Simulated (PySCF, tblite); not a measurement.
Isomers of C4H13Si2 (doublet state), one GFN2-xTB conformer each. Single-point energies are computed at B3LYP/pcH-1 (PySCF, gas phase, no added dispersion term), electronic only. GFN2-xTB treats the open shell by occupation alone, and not every SCF solution was tested for stability.

```
                    SMILES  GFN2-xTB relative energy (kJ/mol)
     CC[SiH][C@H](C)[SiH3]                                0.2
C[CH][SiH2][C@@H](C)[SiH3]                               32.4
    CC[SiH2][C@H](C)[SiH2]                                0.0
```

Conformers: `[CH3:1][CH2:2][SiH:3][C@H:4]([CH3:5])[SiH3:6]` (doublet state) with C1–C2–Si3–C4 174°, C2–Si3–C4–C5 -179°; `[CH3:1][CH:2][SiH2:3][C@@H:4]([CH3:5])[SiH3:6]` (doublet state) with C1–C2–Si3–C4 -78°, C2–Si3–C4–C5 -64°; `[CH3:1][CH2:2][SiH2:3][C@H:4]([CH3:5])[SiH2:6]` (doublet state) with C1–C2–Si3–C4 51°, C2–Si3–C4–C5 176°, Si3–C4–Si6–H -171° and 61°.

What does B3LYP/pcH-1 give for the same structures?

| SMILES | B3LYP/pcH-1 E (Eh) | B3LYP/pcH-1 (kJ/mol) | GFN2-xTB (kJ/mol) | point group |
| --- | --- | --- | --- | --- |
| CC[SiH][C@H](C)[SiH3] | -739.23879 | 0.0 | 0.2 | C1 |
| CC[SiH2][C@H](C)[SiH2] | -739.23875 | 0.1 | 0.0 | C1 |
| C[CH][SiH2][C@@H](C)[SiH3] | -739.22979 | 23.6 | 32.4 | C1 |

GFN2-xTB puts CC[SiH2][C@H](C)[SiH2] lowest instead; measured from each level's own lowest isomer, the values differ by up to 8.8 kJ/mol (C[CH][SiH2][C@@H](C)[SiH3]: 32.4 against 23.6). Neighbours under 21 kJ/mol apart (CC[SiH][C@H](C)[SiH3] and CC[SiH2][C@H](C)[SiH2]) can change places with a better method, another conformer or zero-point energy.

What happens when harmonic zero-point energies from GFN2-xTB frequencies are added?

```tsv
SMILES	ZPE (kJ/mol)	electronic (kJ/mol)	with ZPE (kJ/mol)
CC[SiH][C@H](C)[SiH3]	397.6	0.0	0.2
CC[SiH2][C@H](C)[SiH2]	397.3	0.1	0.0
C[CH][SiH2][C@@H](C)[SiH3]	383.0	23.6	9.3
```

The zero-point energies span 14.6 kJ/mol. CC[SiH2][C@H](C)[SiH2] becomes the lowest.

As an exercise, what shares would exp(−E/RT) give at 298.15 K from these electronic energies alone (no entropy, no degeneracies)?

RT = 2.479 kJ/mol: CC[SiH][C@H](C)[SiH3] 51.1 %, CC[SiH2][C@H](C)[SiH2] 48.9 %, C[CH][SiH2][C@@H](C)[SiH3] under 0.1 %.

Wall times with 19 atoms in the input: PySCF (3 runs), 95 s to 1.9 min each. They ran on one thread of Arm Neoverse V1 or Arm Neoverse V2. The hosts were shared with other jobs.
